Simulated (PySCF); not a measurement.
Ag(CO)(SiH3), CH3AgOSi (singlet state).
Geometry (PBE0-D3(BJ)/def2-SVP, Å), atoms numbered from 1 in this order:
```xyz
7
CH3AgOSi angstrom
Ag     0.005   -0.049    0.872
C      0.030   -0.052    3.000
O      0.045   -0.011    4.124
Si    -0.016    0.015   -1.552
H      1.309    0.401   -2.149
H     -1.006    0.999   -2.111
H     -0.367   -1.303   -2.184
```

The closed-shell ground state was solved at several levels (PySCF, density fitting, gas phase). Atoms past krypton carry effective core potentials; spin–orbit coupling is left out.

```json
{"level": "PBE0/pcSseg-1 (def2-TZVP on Ag)", "basis functions": "113", "total energy (Eh)": "-551.3355", "HOMO (eV)": "-6.51", "LUMO (eV)": "-2.52", "gap (eV)": "3.99", "dipole (D)": "5.01"}
{"level": "B3LYP/pcSseg-1 (def2-TZVP on Ag)", "basis functions": "113", "total energy (Eh)": "-551.6778", "HOMO (eV)": "-6.37", "LUMO (eV)": "-2.76", "gap (eV)": "3.61", "dipole (D)": "4.81"}
```

Task: What might CAM-B3LYP/def2-SVPD (125 basis functions) give for the same quantities?

Result: Total energy -551.3288 Eh, HOMO -7.65 eV, LUMO -1.46 eV, gap 6.19 eV, dipole 5.17 D.

Task: Over all these levels, which gives the widest orbital gap and which the narrowest?

Result: CAM-B3LYP/def2-SVPD (range-separated hybrid) has the widest, 6.19 eV, and B3LYP/pcSseg-1 (def2-TZVP on Ag) (global hybrid, 20 % exact exchange) the narrowest, 3.61 eV. Functional and basis both differ between the two, so the spread mixes both effects.

Task: How far do the dipole and the HOMO energy spread over the levels?

Result: The dipole runs from 4.81 to 5.17 D (mean 5.00 D) and the HOMO from -7.65 to -6.37 eV.

Wall time of the runs with 7 atoms in the input: PBE0/pcSseg-1 Ag:def2-TZVP NMR shielding, 6.7 s; B3LYP/pcSseg-1 Ag:def2-TZVP NMR shielding, 6.9 s; TDDFT CAM-B3LYP/def2-SVPD, 29 s. They ran on one thread (processor not recorded). The times give a sense of scale, and aren't a controlled comparison.
